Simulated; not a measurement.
The numbers below are computed, except where a source is named.
Kinetic energies: the exact non-interacting value of the Kohn-Sham orbitals and orbital-free approximations, in hartree. Species: Rg [Rn] 5f14 6d10 7s1; Bk4+ [Rn] 5f7; Mg2+ [Ne]; Mn+ [Ar] 3d5 4s1. Level of theory: non-relativistic Kohn-Sham, exchange-only B88, spin-polarised, spherical densities, point nucleus (a radial shooting solver on a logarithmic mesh with Libxc functionals). Every spin shell is full or empty, so the densities are truly spherical. Functionals are evaluated on that one density, not self-consistently.

| functional | Rg | Bk4+ | Mg2+ | Mn+ |
|---|---|---|---|---|
| exact | 40076.4 | 29097.2 | 198.833 | 1149.74 |
| Thomas-Fermi | 38416 | 27839 | 183.07 | 1073.6 |
| TF + vW | 51116 | 37494 | 315.48 | 1679.9 |
| TF + vW/9 | 39827 | 28912 | 197.78 | 1141.0 |
| TF + vW/5 | 40956 | 29770 | 209.55 | 1194.9 |
| Perdew 92 | 39830 | 28914 | 197.81 | 1141.1 |
| Thakkar | 39732 | 28860 | 198.78 | 1145.3 |
| Pearson | 39780 | 28873 | 194.87 | 1134.5 |
| PG1 | 44460 | 32453 | 254.89 | 1383.2 |
| Ernzerhof | 39898 | 28967 | 199.47 | 1146.2 |

Time and hardware: 4 timed runs behind this took 0.16 to 0.59 s of wall time each, on one thread (processor not recorded).
